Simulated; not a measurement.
Results of a calculation; reference values are marked as such.
Valence configurations of neutral darmstadtium (all share [Rn]). Code: a radial shooting solver on a logarithmic mesh with Libxc functionals. Model: scalar-relativistic Kohn-Sham, PBEsol, spin-polarised, spherical densities, point nucleus; open shells are filled with parallel spins first (spin-orbit coupling, left out, can overturn this in heavy ions). Energies are relative to 5f14 6d9 7s1; eigenvalues in eV for spin up.

5f14 6d9 7s1: E (eV) 0.000; moment (Bohr magnetons) 2; e(5f) -55.581; e(6d) -6.103; e(7s) -8.597
5f14 6d10: E (eV) 3.085; moment (Bohr magnetons) 0; e(5f) -54.176; e(6d) -4.918
5f14 6d9 7p1: E (eV) 7.831; moment (Bohr magnetons) 2; e(5f) -57.944; e(6d) -8.157; e(7p) -2.207
5f13.5 6d9 7s1.5: E (eV) 24.749; moment (Bohr magnetons) 2; e(5f) -59.541; e(6d) -6.887; e(7s) -8.785
5f13.5 6d9.5 7s1: E (eV) 25.742; moment (Bohr magnetons) 2; e(5f) -58.725; e(6d) -6.381; e(7s) -8.574
5f13.5 6d10 7s0.5: E (eV) 27.110; moment (Bohr magnetons) 1; e(5f) -57.971; e(6d) -5.754; e(7s) -8.112
5f13.5 6d9 7s1 7p0.5: E (eV) 28.264; moment (Bohr magnetons) 3; e(5f) -60.763; e(6d) -8.129; e(7p) -1.740; e(7s) -9.942
5f13 6d9 7s2: E (eV) 51.052; moment (Bohr magnetons) 2; e(5f) -63.606; e(6d) -7.745; e(7s) -8.998
5f13 6d10 7s1: E (eV) 52.642; moment (Bohr magnetons) 2; e(5f) -61.882; e(6d) -6.659; e(7s) -8.548
5f12 6d9 7s1 7p2: E (eV) 125.61; moment (Bohr magnetons) 6; e(5f) -76.644; e(6d) -14.245; e(7p) -3.545; e(7s) -13.640

A standard periodic table (an extrapolation for this element) lists [Rn] 5f14 6d9 7s1 as the ground configuration; this level of theory agrees among the configurations tried. The energies are those of spherical high-spin densities, not of single terms.

Timing: 10 timed runs behind this took 0.53 to 0.56 s of wall time each (median 0.55 s), on one thread (processor not recorded).
